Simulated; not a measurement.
C2H6AlBO (`C=[C]([AlH2])BO`). Total charge 0; spin multiplicity 1.

```xyz
11

C     1.438   -0.082    0.367
C     0.133   -0.154    0.050
Al   -0.688   -1.900    0.291
B    -0.571    1.095   -0.540
O    -0.236    2.325   -0.070
H     1.999   -0.930    0.761
H     2.019    0.832    0.235
H    -2.189   -2.201   -0.131
H     0.215   -3.032    0.947
H    -1.409    1.010   -1.404
H    -0.711    3.035   -0.508
```

Task: What are the harmonic wavenumbers in cm⁻¹ at PBE0-D4/def2-TZVP (finite differences of forces, unscaled)? (Estimate.)

Result: the program gave: 54, 141, 152, 206, 269, 390, 517, 539, 632, 667, 718, 785, 921, 936, 1022, 1044, 1161, 1193, 1387, 1466, 1627, 1908, 1917, 2546, 3086, 3159, 3886.

Task: Is this a minimum?

Result: Yes, all 27 modes are real.

Task: Give the ideal-gas thermochemistry at 298.15 K and 1 bar (rigid rotor, harmonic oscillator; point group C1, symmetry number 1).

Result: Zero-point energy 193.4 kJ/mol; H(298) − E = 215.2 kJ/mol; entropy 350.2 J/(mol·K), of which translation 164.1, rotation 111.8, vibration 74.3; G(298) − E = 110.8 kJ/mol. Modes under 100 cm⁻¹ are hindered rotations or soft bends, so the harmonic entropy is rough.

Task: Rotational constants (cm⁻¹)?

Result: 0.274, 0.07269, 0.05882.

Wall-clock times of runs on this molecule (11 atoms): PBE0-D4/def2-TZVP relaxation, 31 s; PBE0-D4/def2-TZVP vibrational analysis, 2.5 min. They ran on 4 threads of Arm Neoverse V1 (where recorded). Some hosts were shared, and the program was a development build.
